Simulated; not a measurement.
CH8N2Si2 can be A, `C=N[SiH](N)[SiH3]`, or B, `N[SiH2]N1C[SiH2]1`.

Computed with an electronic-structure code on PBE0-D4/def2-TZVP structures; ΔE is electronic, products minus reactants. CCSD(T)/CBS adds triple-zeta CCSD(T) − MP2 to the extrapolated MP2 energy (def2 sets, frozen cores). DFT in def2-TZVPP. B3LYP here is the variant with VWN-RPA as its local correlation; programs differ in this. Each species was taken in one conformer, which may not be the lowest.

A:

Z-matrix (Å, degrees):
```
Si
N 1 1.752
Si 1 2.341 2 105.7
N 1 1.712 2 113.7 3 119.5
H 1 1.496 2 109.4 3 -121.4
C 2 1.258 1 123.7 3 113.0
H 3 1.488 1 110.7 2 -47.7
H 3 1.490 1 110.2 2 72.3
H 3 1.488 1 110.6 2 -168.0
H 4 1.008 1 120.0 2 77.5
H 4 1.007 1 120.3 2 -67.3
H 6 1.097 2 120.6 1 -178.5
H 6 1.103 2 124.1 1 1.6
```

B:

```xyz
13

N     0.986   -1.165   -1.925
Si    0.323   -1.276   -0.352
N    -0.378    0.155    0.271
C     0.245    1.439    0.703
Si   -1.440    1.012    1.281
H     1.962   -0.967   -2.060
H     0.435   -0.900   -2.725
H     1.470   -1.710    0.493
H    -0.784   -2.266   -0.330
H     0.405    2.167   -0.090
H     1.094    1.350    1.381
H    -2.654    1.614    0.683
H    -1.666    0.547    2.669
```

(1) Which is lower in electronic energy at CCSD(T)/CBS, and by how much? (Estimate.)

(2) Give E(B) − E(A) in kcal/mol with CCSD(T)/def2-TZVPP, B2PLYP, B3LYP-D4, MP2/def2-TZVPP, PBE0-D4, ωB97M-V, B3LYP. (Estimate.)

Largest T1 diagnostic: 0.013.

## Answers

(1) The program gave: B, by 5.7 kcal/mol.

(2) The program gave: CCSD(T)/def2-TZVPP -4.5, B2PLYP -4.7, B3LYP-D4 -3.0, MP2/def2-TZVPP -9.0, PBE0-D4 -5.7, ωB97M-V -7.1, B3LYP -2.9. None reverses the order clearly.

From PBE to PBE0 (25 % exact exchange), in def2-TZVPP and without D4, E(B) − E(A) moves by −2.2 kcal/mol. In def2-TZVPP, CCSD(T) changes the Hartree–Fock value by −3.0 kcal/mol (the triples alone add +0.2 kcal/mol) and MP2 changes it by −7.5 kcal/mol.

Wall times of runs on species here (13 atoms): PBE0-D4/def2-TZVPP single point (2 runs), 3.9 to 4.2 s each; B3LYP-D4/def2-TZVPP single point (2 runs), 6.5 s each; B97M-V/def2-TZVPP single point, 12 s; PBE0-D4/def2-TZVP relaxation (2 runs), 46 to 72 s each; PBE0-D4/def2-TZVP vibrational analysis, 3.4 min; CCSD(T)/def2-TZVPP single point (2 runs), 4.1 to 4.3 min each. They ran on 4 threads of Arm Neoverse V1. The hosts were shared with other jobs. The program was a development build.
